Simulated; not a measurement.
Total energies of Cu(CO)(SMe) (C2H3CuOS) from the program at r2SCAN-D4/def2-TZVPD, gas phase (1 Eh = 27.2114 eV = 2625.5 kJ/mol). The reference geometry is relaxed at r2SCAN-D4/def2-SVP.

| state | geometry | energy (Eh) |
| --- | --- | --- |
| charge 0 singlet | reference | -2191.96710 |
| charge -1 doublet | reference | -2191.99085 |
| free Cu atom (doublet) | – | -1640.46810 |
| free C atom (triplet) | – | -37.83299 |
| free O atom (triplet) | – | -75.05928 |
| free S atom (triplet) | – | -398.08409 |
| free H atom (doublet) | – | -0.49993 |

**Question.** Work out the vertical electron affinity, to the doublet.

**Answer.** E(charge 0 singlet) − E(charge -1 doublet) = -2191.96710 − (-2191.99085) = 0.02375 Eh = 0.65 eV.

**Question.** What is the binding energy per atom against free atoms?

**Answer.** Atoms: 1 × (-1640.46810) + 2 × (-37.83299) + 1 × (-75.05928) + 1 × (-398.08409) + 3 × (-0.49993) = -2190.77724 Eh. Binding: -2190.77724 − (-2191.96710) = 1.18986 Eh = 32.38 eV, or 4.05 eV for each of 8 atoms (no zero-point energy, no counterpoise term).

At r2SCAN-D4/def2-TZVPD the highest occupied level of the charge -1 doublet lies above zero (up to 1.75 eV). By energy differences its removal costs 0.65 eV (vertical, to the charge 0 singlet, at r2SCAN-D4/def2-TZVPD); a positive level beside a positive removal energy at the same level points to self-interaction error.

Time and hardware: of two timed runs behind this (r2SCAN-D4/def2-TZVPD single point; inputs of 8 atoms), the shorter took 1.9 s of wall time and the longer 4 s, on 4 threads of AMD EPYC 9R45. Launch command: `dft run in.yaml --threads 4 --pin off --events-out ev --progress --plain --max-ram 3916MiB`. The hosts were shared with other jobs. The program was a development build.
